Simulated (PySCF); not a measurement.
This PySCF input asks for the NMR shieldings of `InChI=1S/C5H10F2SeSi/c1-4-2-5(6,9-7)8-3-4/h4H,2-3,9H2,1H3/t4-,5+/m0/s1`; the geometry comes from GFN2-xTB.

```python
import basis_set_exchange as bse
import numpy as np
from pyscf import gto, dft
from pyscf.prop import nmr

atoms = """
C    -2.240514    0.785051    0.136326
C    -0.912048    0.110378   -0.185657
C    -1.092110   -1.387444   -0.402358
Se    0.716751   -2.174701   -0.354563
C     1.364429   -0.505861    0.576827
F     1.999700   -0.911459    1.739235
Si    2.645952    0.411645   -0.526365
F     2.694778    1.920473    0.037005
C     0.104126    0.266959    0.940534
H    -2.096512    1.853739    0.275489
H    -2.949732    0.634705   -0.674325
H    -2.666314    0.371622    1.048148
H    -0.494505    0.556126   -1.096259
H    -1.677623   -1.835206    0.403668
H    -1.554761   -1.627590   -1.358651
H     3.959873   -0.164331   -0.326230
H     2.146981    0.541157   -1.884034
H    -0.304130   -0.152463    1.865101
H     0.345856    1.316451    1.118533
"""
names = dict.fromkeys(["C", "Se", "F", "Si", "H"], "pcSseg-1")
basis = {el: gto.basis.parse(bse.get_basis(n, elements=[el], fmt="nwchem")) for el, n in names.items()}
mol = gto.M(atom=atoms, basis=basis, charge=0, verbose=0)
mf = dft.RKS(mol, xc="PBE0")
mf.grids.level = 2
mf.grids.alignment = dft.numint.BLKSIZE   # the property module wants whole blocks of grid points
mf.conv_tol = 1e-9
mf.kernel()

calc = nmr.RKS(mf)   # GIAO
C = mf.mo_coeff
Co = C[:, mf.mo_occ > 0]
resp = mf.gen_response(singlet=True, hermi=2)
def vind(x):   # induced exchange potential for any number of trial vectors
    d = np.einsum("pi,xij,qj->xpq", C, 2 * x.reshape(-1, C.shape[1], Co.shape[1]), Co, optimize=True)
    return np.einsum("xpq,pi,qj->xij", resp(d - d.transpose(0, 2, 1)), C, Co, optimize=True).ravel()
mo1, _ = nmr.rhf.solve_mo1(calc, with_cphf=vind)
sigma = calc.kernel(mo1)
for i, s in enumerate(sigma):   # ppm
    w = np.linalg.eigvalsh((s + s.T) / 2)
    print("%2d %-2s iso %8.1f  s11 %8.1f  s22 %8.1f  s33 %8.1f" % (i, mol.atom_pure_symbol(i), w.mean(), *w))
```

Question: What does it print?

Answer: 
```
 0 C  iso    165.4  s11    149.7  s22    157.0  s33    189.4
 1 C  iso    144.5  s11    113.1  s22    151.3  s33    169.0
 2 C  iso    142.2  s11    101.9  s22    148.1  s33    176.7
 3 Se iso   1417.4  s11    780.8  s22   1363.3  s33   2108.2
 4 C  iso     65.2  s11     19.6  s22     68.7  s33    107.3
 5 F  iso    351.0  s11    340.2  s22    348.5  s33    364.5
 6 Si iso    358.1  s11    332.8  s22    347.9  s33    393.7
 7 F  iso    381.4  s11    337.5  s22    383.9  s33    422.9
 8 C  iso    135.1  s11    103.0  s22    139.4  s33    163.0
 9 H  iso     30.3  s11     24.9  s22     28.0  s33     37.8
10 H  iso     30.5  s11     25.7  s22     27.8  s33     37.9
11 H  iso     30.8  s11     26.8  s22     28.9  s33     36.6
12 H  iso     29.6  s11     25.6  s22     29.6  s33     33.7
13 H  iso     28.5  s11     22.7  s22     27.8  s33     35.0
14 H  iso     28.9  s11     23.0  s22     27.3  s33     36.4
15 H  iso     26.6  s11     22.8  s22     25.3  s33     31.9
16 H  iso     26.6  s11     23.1  s22     26.5  s33     30.1
17 H  iso     29.5  s11     26.1  s22     28.7  s33     33.6
18 H  iso     28.8  s11     24.0  s22     28.8  s33     33.6
```

These numbers come from an equivalent density-fitted implementation of the same equations, which agrees with the script to about 0.01 ppm for H and up to a few tenths of a ppm for heavy atoms, so last digits may differ.

Relativistic effects, spin–orbit coupling among them, are left out; they matter for Se and for the light atoms bonded to it.

Size and cost of the density-fitted run: 234 basis functions, 59 s wall time on 1 thread of an Arm Neoverse V2, shared host; peak memory 0.98 GiB.
